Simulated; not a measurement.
The protactinium ion Pa+, 90 electrons, occupied as [Rn] 5f3 7s1 (not the ground configuration). All-electron calculation, Dirac Kohn-Sham, BLYP, spin-unpolarised, spherical densities, finite nucleus; open shells fill j = l - 1/2 first; Fermi nuclear charge, rms radius 5.6995 fm. Program: a radial shooting solver on a logarithmic mesh with Libxc functionals.

Spin-orbit splittings of the eigenvalues, e(l+1/2) - e(l-1/2), with zeta = 2 splitting/(2l+1) and mean radii in bohr:

| shell | occ. | splitting (eV) | zeta (eV) | <r> j=l-1/2 | <r> j=l+1/2 |
|---|---|---|---|---|---|
| 2p | 6 | 3626 | 2417 | 0.04660 | 0.05669 |
| 3p | 6 | 832.9 | 555.3 | 0.1406 | 0.1588 |
| 3d | 10 | 170.0 | 68.01 | 0.1370 | 0.1424 |
| 4p | 6 | 215.9 | 143.9 | 0.3242 | 0.3605 |
| 4d | 10 | 39.84 | 15.93 | 0.3579 | 0.3689 |
| 4f | 14 | 10.27 | 2.933 | 0.3597 | 0.3652 |
| 5p | 6 | 50.21 | 33.48 | 0.7120 | 0.7918 |
| 5d | 10 | 7.366 | 2.946 | 0.8942 | 0.9232 |
| 5f | 3 | ? | ? | 1.725 | 1.816 |
| 6p | 6 | 7.796 | 5.197 | 1.722 | 1.972 |

Estimate the 5f splitting.

Answer. 0.6129 eV (zeta = 0.1751 eV).

The run behind this took 0.19 s of wall time on one thread (processor not recorded).
